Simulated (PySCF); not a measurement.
Compound: bromine oxoborane, BBrO.
Numbering: `[O:1]=[B:2][Br:3]`

Computed with PySCF at PBE0/pcSseg-1 and B3LYP/def2-SVPD, non-relativistic, on one gas-phase PBE0-D3(BJ)/def2-SVP geometry that isn't relaxed in the solvent. The solvent is an IEF-PCM continuum (van der Waals radii × 1.2). Only the electrostatic response of the medium enters. Spin–orbit coupling is left out although an atom past zinc is present.

Gas phase at PBE0/pcSseg-1: HOMO -9.65 eV, LUMO -0.10 eV, dipole 2.83 D.

Question: What does the continuum do to the energy, the frontier levels and the dipole at PBE0/pcSseg-1 in acetone and methanol?

Answer: 
| solvent | ε | E(solvent) − E(gas) (kJ/mol) | polarisation term (kJ/mol) | distortion of the solute (kJ/mol) | HOMO (eV) | LUMO (eV) | dipole (D) |
| --- | --- | --- | --- | --- | --- | --- | --- |
| acetone | 20.49 | -14.67 | -17.30 | 2.63 | -9.52 | 0.07 | 3.51 |
| methanol | 32.61 | -15.12 | -17.91 | 2.79 | -9.51 | 0.08 | 3.53 |

The polarisation term is half the interaction of the solute with the surface charges that it induces; the rest is the cost of distorting the solute's density. The sum is the electrostatic part of solvation alone. From acetone to methanol the lowering changes by a factor 1.03, Onsager's factor (ε − 1)/(2ε + 1) by 1.03 and ε itself by 1.6.

Question: Which radius a makes the point-dipole formula ΔE = −[(ε − 1)/(2ε + 1)]·μ²/a³ give the value in methanol, with the gas-phase dipole?

Answer: μ = 1.114 au and |ΔE| = 0.00576 Eh give a = 2.48 Å; the farthest nucleus lies 1.63 Å from the centroid of the nuclei. The formula assumes a rigid point dipole at the centre of a sphere.

Question: Which Hirshfeld charges (PBE0/pcSseg-1) respond most in acetone (means over atoms taken as equivalent)?

Answer: 
```csv
atoms,environment,gas (e),solvent (e),change
O1,oxygen bonded to B,-0.315,-0.354,-0.039
Br3,bromine bonded to B,+0.069,+0.097,+0.028
B2,boron bonded to Br and O,+0.246,+0.257,+0.011
```

Question: Which Mayer bond orders change most in acetone?

Answer: 
```json
{"bond": "O1–B2", "length (Å)": "1.205", "gas": "2.330", "solvent": "2.275", "change": "-0.055"}
{"bond": "B2–Br3", "length (Å)": "1.837", "gas": "1.149", "solvent": "1.182", "change": "+0.033"}
```

Question: How do the nuclear quadrupole coupling constants eQVzz/h respond in acetone?

Answer: 
| nucleus | Q (barn) | gas (MHz) | solvent (MHz) | η gas | η solvent |
| --- | --- | --- | --- | --- | --- |
| 17O at O1 | -0.0256 | 2.51 | 2.10 | 0.00 | 0.00 |
| 11B at B2 | 0.04059 | -2.73 | -2.93 | 0.00 | 0.00 |
| 79Br at Br3 | 0.313 | 421.51 | 430.99 | 0.00 | 0.00 |

Gas phase at B3LYP/def2-SVPD: HOMO -9.40 eV, LUMO -1.04 eV, dipole 3.05 D.

Question: What does the continuum do to the energy, the frontier levels and the dipole at B3LYP/def2-SVPD in acetone and methanol?

Answer: 
| solvent | ε | E(solvent) − E(gas) (kJ/mol) | polarisation term (kJ/mol) | distortion of the solute (kJ/mol) | HOMO (eV) | LUMO (eV) | dipole (D) |
| --- | --- | --- | --- | --- | --- | --- | --- |
| acetone | 20.49 | -16.23 | -19.54 | 3.31 | -9.23 | -0.82 | 3.86 |
| methanol | 32.61 | -16.73 | -20.25 | 3.52 | -9.23 | -0.82 | 3.88 |

Question: How does the static polarisability (B3LYP/def2-SVPD, frozen core, with the continuum's full static response) change?

Answer: 
```
  medium  isotropic (au)  principal values (au)  ⟨r²⟩ of the electrons (bohr²)
     gas            35.8       29.2, 29.2, 49.2                          310.2
 acetone            45.6       36.9, 36.9, 62.8                          311.3
methanol            45.9       37.2, 37.2, 63.3                          311.3
```

The isotropic value in methanol is 1.28 times the gas-phase one; no cavity-field correction is applied. ⟨r²⟩ is taken about the centre of nuclear charge.

Wall-clock times with 3 atoms in the input: PBE0/pcSseg-1 NMR shielding (3 runs), 4.2 to 12 s each; TDDFT B3LYP/def2-SVPD (3 runs), 5.7 to 8.5 s each. They ran on one thread of AMD EPYC 7R43 (where recorded). This isn't a like-for-like benchmark. Some hosts were shared with other jobs, which can slow a run.
